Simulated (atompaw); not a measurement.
chromium: PAW (atompaw) pseudisation with PBE, scalar-relativistic reference atom.

atompaw 4.2.0.5 was run on this input:

```
Cr 24
GGA-PBE scalarrelativistic loggrid 1500 logderivrange -10 5 376
4 4 3 0 0 0
4 0 0
4 1 0
3 2 3
0 0 0
c
c
v
v
c
v
v
v
2
1.50 1.25 1.40 1.20
n
n
y
1.4
n
custom rrkj gramschmidtortho besselshape
3 0 troulliermartins
1.45
1.50
1.40
1.50
1.15
1.50
PWSCFOUT
UPFDX 0.0125d0 UPFXMIN -7.d0 UPFZMESH 24.d0
END
```

Command:

```bash
atompaw < Cr.input > Cr.log
```

The program printed (summary file):

```
[... start of the log left out ...]
   Valence                  :     -243.57540859777004

 PAW parameters:
       lmax =            2
         rc =    1.5038320128242695
        irc =         1018
   rc_shape =    1.2543217318304807
    rc_vloc =    1.4078250522600537
    rc_core =    1.2036536050519497
   Vloc: Norm-conserving Troullier-Martins with l= 3;e=   0.0000E+00
   Projector type: RRKJ pseudization + Gram-Schmidt ortho.
   Bessel compensation charge shape zeroed at   1.2543E+00

 Number of basis functions     6
 No.   n  nodes  l      Energy         Cp coeff         Occ
  1    3    2    0   -0.8284229E+01  0.1000000E+01  0.2000000E+01
  2    4    3    0   -0.2130672E+01 -0.7725381E-01  0.0000000E+00
  3    3    1    1   -0.6154919E+01  0.1000000E+01  0.6000000E+01
  4    4    2    1   -0.1664882E+01 -0.1316521E+01  0.0000000E+00
  5    3    0    2   -0.2875305E+01  0.1000000E+01  0.3000000E+01
  6  999    1    2    0.1400000E+01  0.7143333E+00  0.0000000E+00

 Eigenvalues of overlap operator (in the basis of projectors):
    1       -2.17525387E-01
    2        1.69942600E-01
    3        7.00493808E-01
    4        9.04419333E-01
    5        9.32235060E-01
    6        1.29423018E+01

The overlap operator has at least one negative eigenvalue!
It might be not positive definite...
Program is stopping.
This probably means that your projectors are too similar
or that your PAW basis is incomplete.
Advice: try to change your input parameters (f.i. : reference energies).
```

The run stopped because the overlap operator built from these waves and projectors is not positive definite.

The run took about 1.2 s on one core of a shared server CPU.
